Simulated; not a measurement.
Reactions of CH₃Cl₃HfSe, SMILES `C[Se][Hf]([Cl])([Cl])[Cl]`.

Calculated with an electronic-structure code (gas phase, PBE0-D4/def2-TZVP geometries, no zero-point term in ΔE). CCSD(T)/CBS adds triple-zeta CCSD(T) − MP2 to the extrapolated MP2 energy (def2 sets, frozen cores). This one scheme is used for every species. Functionals use def2-TZVPP. Elements past krypton have def2 core potentials. For As, Br, Hf, Se, V outer-core shells are correlated without core-valence functions, which leaves a few kJ/mol of doubt a bond. Scalar relativity is left out up to krypton. Each species was taken in one conformer, which may not be the lowest.

| reaction | B2PLYP (eV) | CCSD/CBS(def2) (eV) | ωB97X-V (eV) |
| --- | --- | --- | --- |
| `C[Se][Hf]([Cl])([Cl])[Cl]` + `C[BH][AlH2]` → `[CH3][Hf]([Cl])([Cl])[Cl]` + `C[Se][BH][AlH2]` | 0.23 | 0.20 | 0.21 |
| `C[Se][Hf]([Cl])([Cl])[Cl]` + HBr → `[Cl][Hf]([Cl])([Cl])[Br]` + `C[SeH]` | -0.68 | -0.66 | -0.68 |
| `C[Se][Hf]([Cl])([Cl])[Cl]` + H₂Se → `[Cl][Hf]([Cl])([Cl])[SeH]` + `C[SeH]` | -0.03 | -0.01 | -0.02 |
| `C[Se][Hf]([Cl])([Cl])[Cl]` + `CO[SiH3]` → `[SiH3][O][Hf]([Cl])([Cl])[Cl]` + `C[Se]C` | -1.34 | -1.33 | -1.34 |
| `C[Se][Hf]([Cl])([Cl])[Cl]` + `CO[AsH2]` → `C[Se][AsH2]` + `C[O][Hf]([Cl])([Cl])[Cl]` | -1.27 | -1.25 | -1.26 |
| `C[Se][Hf]([Cl])([Cl])[Cl]` + `CO[SiH2]S` → `C[Se][SiH2]S` + `C[O][Hf]([Cl])([Cl])[Cl]` | -0.38 | -0.36 | -0.44 |
| `C[Se][Hf]([Cl])([Cl])[Cl]` + `CC(O)(O)F` → `COC(C)(O)F` + `[Cl][Hf]([Cl])([Cl])[SeH]` | 0.46 | 0.47 | 0.41 |
| `C[Se][Hf]([Cl])([Cl])[Cl]` + `[O]=[V]([OH])([OH])[F]` → `C[O][V](=[O])([OH])[F]` + `[Cl][Hf]([Cl])([Cl])[SeH]` | 0.26 | 0.34 | 0.30 |

(1) Give the CCSD(T)/CBS values in the same order. (An estimate is asked.)

Largest T1 diagnostic: 0.032, for `[O]=[V]([OH])([OH])[F]`, so its coupled-cluster energy is less sure.

Answers

(1) The calculation gave: 0.20, -0.61, 0.02, -1.28, -1.19, -0.33, 0.50, 0.35 eV.

Wall-clock times of runs on species here (2 to 13 atoms): PBE0-D4/def2-TZVPP single point (21 runs), 0.5 to 67 s each on 2 to 4 threads, plus one NVIDIA H100 GPU for 3 of the runs; PBE0-D4/def2-TZVP vibrational analysis (15 runs), 3.5 s to 2.5 min each on 2 to 4 threads, plus one NVIDIA H100 GPU for 3 of the runs. They ran on various AMD EPYC, Arm Neoverse and Intel Xeon processors (where recorded). Some hosts and some GPUs were shared, so the times are rough. The program was a development build.
